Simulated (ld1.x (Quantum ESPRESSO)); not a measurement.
## Building the TM semilocal potential for tantalum (LDA (PZ), scalar-relativistic).

* Element: Ta
* Generator: ld1.x (Quantum ESPRESSO) 7.5
* Type: norm-conserving Troullier–Martins (semilocal form)
* Functional: LDA (PZ)
* Relativity: scalar-relativistic
* Frozen core: [Kr] 4d10
* Valence charge: 27
* Reference configuration: 4f14 5s2 5p6 5d4 6s1 6p0
* Partial waves: 5s (bound): rc 1.15 bohr; 5p (bound): rc 1.60 bohr; 5d (bound): rc 2.85 bohr; 4f (bound): rc 0.60 bohr
* Local potential: the f channel
* Core correction: none

Occupied shells without a wave of their own: 6s. They enter only through the test configuration that unscreens the potential.

All-electron outer shells of the reference configuration (LDA (PZ), scalar-relativistic, ld1.x):

```
shell  level (eV)  outermost node (bohr)  outermost maximum (bohr)
   4p     -398.53                   0.24                      0.45
   4d     -220.32                   0.22                      0.46
   5s      -71.51                   0.54                      0.98
   5p      -38.00                   0.58                      1.13
   4f      -23.25                      –                      0.44
   6s       -5.16                   1.33                      2.81
   5d       -2.83                   0.65                      1.62
   6p       -1.31                   1.61                      4.04
```

Results:

```json
{
 "Largest excitation error": "-133 meV (all-electron minus pseudo) for 4f14 5s2 5p6 5d1 6s0 6p0, out of 7 test configurations"
}
```

A Bessel basis up to 400 Ry misses an occupied level by 0.95 Ry, so cutoffs and ghosts were not judged.

Generation and tests took about 2.8 s on one core of a shared server CPU.
